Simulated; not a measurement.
Polarisabilities and homonuclear dispersion coefficients (atomic units). Method: scalar-relativistic Kohn-Sham, LDA (Slater exchange, Perdew-Wang correlation), spin-polarised, spherical densities, finite nucleus; open shells are filled with parallel spins first (spin-orbit coupling, left out, can overturn this in heavy ions); Fermi nuclear charge, rms radius of each element as measured or else 0.836 A^(1/3) + 0.57 fm; computed with a radial shooting solver on a logarithmic mesh with Libxc functionals. Response by self-consistent Sternheimer equations with the Hartree and adiabatic LDA kernel, the relativistic mass of each level held fixed and spin-orbit coupling left out. For heavy and open-shell atoms this level of theory can miss by tens of per cent. "Uncoupled" leaves out the induced potential. Quadrupole and octupole values are given only where no p, d or f shell is open.

species	configuration	alpha1 (bohr^3)	alpha1, uncoupled	alpha2 (bohr^5)	alpha3 (bohr^7)	C6	C8	recommended alpha1
Fe2+	[Ar] 3d6	4.049	5.019	-	-	11.82	-	-
As2+	[Ar] 3d10 4s2 4p1	9.827	16.03	-	-	42.89	-	-
Kr	[Kr]	18.08	27.79	111.0	1514	140.9	4547	16.78 +/- 0.02
Es3+	[Rn] 5f10	7.256	15.94	-	-	51.43	-	-
As+	[Ar] 3d10 4s2 4p2	16.43	25.28	-	-	99.35	-	-

Recommended values: Schwerdtfeger and Nagle, table of static dipole polarisabilities (2023 update), measured or computed.

Cost: 5 timed runs behind this needed 0.95 to 4.5 s of wall time each (median 1 s), on one thread (processor not recorded).
